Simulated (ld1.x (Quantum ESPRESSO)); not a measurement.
**Configuration tests for copper (TM)**

```
Element                 : copper (Cu)
Generator               : ld1.x (Quantum ESPRESSO) 7.5
Type                    : norm-conserving Troullier–Martins (Kleinman–Bylander form)
Functional              : PBEsol
Relativity              : scalar-relativistic
Frozen core             : [Ne]
Valence charge          : 19
Reference configuration : 3s2 3p6 3d10 4s0 4p1
Partial waves           : 3s (bound): rc 0.90 bohr; 3p (bound): rc 1.00 bohr; 3d (bound): rc 1.00 bohr
Local potential         : the d channel
Core correction         : Bessel-smoothed model core inside 0.45 bohr
```

Occupied shells without a wave of their own: 4p. They enter only through the test configuration that unscreens the potential, and ld1.x also counts them in the model core charge.

Energies are relative to the spin-unpolarised reference configuration 3s2 3p6 3d10 4s0 4p1; without spin polarisation the order of configurations can differ from experiment.

ld1.x takes every shell without a wave as core, so the model core holds the 4p electrons as well and exchange and correlation see them twice. This cancels in the reference configuration, but the file is broken for other ones, and its errors say nothing about a proper core correction.

```json
{"valence configuration": "3s2 3p6 3d10 4s1 4p0", "charge": "0", "ΔE all-electron (eV)": "-4.170", "error AE − PS (meV)": "+163"}
{"valence configuration": "3s2 3p6 3d10 4s0 4p0", "charge": "+1", "ΔE all-electron (eV)": "3.933", "error AE − PS (meV)": "-167"}
{"valence configuration": "3s2 3p6 3d9 4s0 4p0", "charge": "+2", "ΔE all-electron (eV)": "25.246", "error AE − PS (meV)": "-257"}
{"valence configuration": "3s2 3p6 3d9 4s1 4p1", "charge": "0", "ΔE all-electron (eV)": "2.693", "error AE − PS (meV)": "+296"}
{"valence configuration": "3s2 3p5 3d10 4s1 4p0", "charge": "+1", "ΔE all-electron (eV)": "75.230", "error AE − PS (meV)": "+327"}
{"valence configuration": "3s2 3p6 3d10 4s0.5 4p0", "charge": "+0.5", "ΔE all-electron (eV)": "-1.016", "error AE − PS (meV)": "+41"}
{"valence configuration": "3s2 3p6 3d9 4s2 4p0", "charge": "0", "ΔE all-electron (eV)": "-2.185", "error AE − PS (meV)": "+521"}
```

Timing: the calculation behind this needed 1.6 s on one thread (processor not recorded).
